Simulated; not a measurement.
Isolated molecules relaxed with PBE0-D4/def2-TZVP; ΔE leaves out vibrations. CBS: MP2 limit from def2 TZ/QZ plus the TZ coupled-cluster correction, frozen cores. This one scheme is used for every species. DFT in def2-TZVPP. B3LYP here is the variant with VWN-RPA as its local correlation; programs differ in this. For Ge outer-core shells are correlated without core-valence functions, which leaves a few kJ/mol of doubt a bond. Scalar relativity is left out up to krypton. Close contacts that the SMILES don't draw, and that count in the energies: Cl···B 2.08 Å in `BC(C)(F)Cl`; Cl···B 2.11 Å in `B[C](F)(Cl)[GeH3]`.

Reaction (formal exchange of groups at a Ge–N bond): `S=C=[N][GeH3]` + `BC(C)(F)Cl` → `B[C](F)(Cl)[GeH3]` + `CN=C=S`

CCSD(T)/CBS gives +1.19 eV.

Question: Another level gave +1.16 eV. Which?
A. PBE-D4/def2-TZVPP
B. CCSD(T)/def2-TZVPP
C. HF/def2-TZVPP
D. B3LYP/def2-TZVPP

Answer: D. B3LYP 1.16, HF/def2-TZVPP 1.40, CCSD(T)/def2-TZVPP 1.22, PBE-D4 1.05 eV.

Largest T1 diagnostic among the species: 0.016.

From PBE to PBE0 (25 % exact exchange), in def2-TZVPP and without D4, ΔE moves by +0.08 eV. In def2-TZVPP, CCSD(T) changes the Hartree–Fock value by −0.18 eV (the triples alone add −0.02 eV) and MP2 changes it by −0.16 eV.

CCSD(T)/CBS has its own doubt, a few kJ/mol and more with outer-core shells, so smaller differences from it don't rank the levels.

Wall times of runs on species here (7 to 10 atoms): PBE-D4/def2-TZVPP single point (4 runs), 2 to 3 s each; PBE0-D4/def2-TZVP vibrational analysis (3 runs), 75 s to 2.3 min each. They ran on 2 to 4 threads of AMD EPYC 7R13 or Arm Neoverse V2 (where recorded). Some hosts were shared, and the program was a development build.
